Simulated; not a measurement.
Start from `CB(F)[SeH]` and change one atom or group to get `C[Se]B(C)F`.

PBE0-D4/def2-TZVP geometries, multiplicity 1. Each molecule was computed in one conformer, which needn't be the lowest.

Scalar relativity is left out up to krypton.

```csv
property,`CB(F)[SeH]`
HOMO–LUMO gap (PBE0/def2-TZVPP) / eV,7.17
HOMO–LUMO gap (B3LYP/def2-TZVPP) / eV,6.73
HOMO–LUMO gap (PBE/def2-TZVPP) / eV,5.09
LUMO energy (B3LYP/def2-TZVPP) / eV,-0.54
HOMO energy (ωB97M-V/def2-TZVPP) / eV,-9.65
"ideal-gas entropy at 298 K and 1 bar (rigid rotor, harmonic PBE0-D4/def2-TZVP) / J/(mol·K)",326
```

Task: What does the change do to each property? (An estimate is asked.)

Result: the program gave:
```json
{"property": "HOMO–LUMO gap (PBE0/def2-TZVPP) / eV", "`C[Se]B(C)F`": "6.76", "shift": "-0.41"}
{"property": "HOMO–LUMO gap (B3LYP/def2-TZVPP) / eV", "`C[Se]B(C)F`": "6.33", "shift": "-0.40"}
{"property": "HOMO–LUMO gap (PBE/def2-TZVPP) / eV", "`C[Se]B(C)F`": "4.72", "shift": "-0.37"}
{"property": "LUMO energy (B3LYP/def2-TZVPP) / eV", "`C[Se]B(C)F`": "-0.43", "shift": "0.11"}
{"property": "HOMO energy (ωB97M-V/def2-TZVPP) / eV", "`C[Se]B(C)F`": "-9.12", "shift": "0.53"}
{"property": "ideal-gas entropy at 298 K and 1 bar (rigid rotor, harmonic PBE0-D4/def2-TZVP) / J/(mol·K)", "`C[Se]B(C)F`": "370", "shift": "44"}
```

With PBE0 the HOMO rises by 0.53 eV and the LUMO rises by 0.12 eV, so the gap narrows by about 0.41 eV. PBE moves the HOMO by 0.51 eV and ωB97M-V by 0.53 eV. The zero-point energy changes by 77.9 kJ/mol with +9 modes. Modes under 60 cm⁻¹, often nearly free rotors, make the harmonic entropy too high.

B3LYP here is the variant with VWN-RPA as its local correlation; programs differ in this.

Spin–orbit coupling is left out; it splits and shifts lone-pair levels of the heavy atoms by tenths of an eV.

Positive LUMOs are unbound, so they and the gaps depend on the basis.

Wall-clock times of runs on species here (8 to 11 atoms): PBE0-D4/def2-TZVPP single point (2 runs), 1.9 to 6 s each; B97M-V/def2-TZVPP single point (2 runs), 5.5 to 18 s each; wB97M-V/def2-TZVPP single point (2 runs), 7 to 22 s each; PBE0-D4/def2-TZVP relaxation (2 runs), 17 to 46 s each; PBE0-D4/def2-TZVP vibrational analysis (2 runs), 75 s to 5.4 min each. They ran on 2 to 4 threads (processor not recorded). The program was a development build.
